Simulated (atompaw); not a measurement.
Scattering properties, PAW (atompaw) potential for Cr

* Element: Cr (Z = 24)
* Generator: atompaw 4.2.0.5
* Type: PAW
* Functional: PBE
* Relativity: scalar-relativistic
* Frozen core: [Ar]
* Valence charge: 6
* Reference configuration: 3d4 4s2 4p0
* Partial waves: 4s (bound): rc 3.00 bohr; 4s channel at 4.35 Ry: rc 3.00 bohr; 4p (bound, empty): rc 3.00 bohr; 4p channel at 2.05 Ry: rc 3.00 bohr; 3d (bound): rc 1.20 bohr; 3d channel at 0.1 Ry: rc 1.20 bohr
* Local potential: bessel scheme, radius 2.75 bohr
* Core correction: smooth core density matched at 2.95 bohr
* Augmentation charge: sinc compensation charge, radius 2.65 bohr; PAW radius 3.00 bohr; waves and projectors: custom rrkj gramschmidtortho

The phase is arctan(r·u′/u) with u = r·R(r), unwrapped; energies in Ry, scanned from -2 to 5 Ry. A pole is an energy at which the radial function vanishes at the test radius. The pseudo phase is shifted by a multiple of π to meet the all-electron one at the reference energy, and phase errors are pseudo minus all-electron; the curves can meet again beyond the range given. Levels narrower than the energy grid can be missing from the lists of poles.

| channel | radius (bohr) | reference energy (Ry) | poles, all-electron | poles, pseudo | unbroken range about the reference energy with phases within 0.05 rad | phase error 1 Ry above the reference energy (rad) |
| --- | --- | --- | --- | --- | --- | --- |
| s | 3.01 | -0.36 | 0.88 | 0.81 | below 2.4 | -0.014 |
| p | 3.01 | -0.10 | 1.67 | 1.67 | below 3.7 | -0.001 |
| d | 3.01 | -0.44 | -0.34, 3.06 | -0.34, 3.16 | below 4.4 | +0.000 |

Phases in the s channel:

```csv
E (Ry),all-electron,pseudo
-2.00,1.273,1.266
-1.52,1.194,1.185
-1.04,1.012,1.002
-0.56,0.282,0.277
-0.08,-1.092,-1.097
0.40,-1.441,-1.453
0.88,-1.570,-1.586
1.36,-1.651,-1.672
1.84,-1.724,-1.754
2.32,-1.818,-1.865
2.80,-1.993,-2.077
3.28,-2.525,-2.718
3.76,-3.843,-3.905
4.24,-4.348,-4.348
4.72,-4.510,-4.515
```

Cost: the atompaw run behind this took 5.2 s of wall time on one thread (processor not recorded).
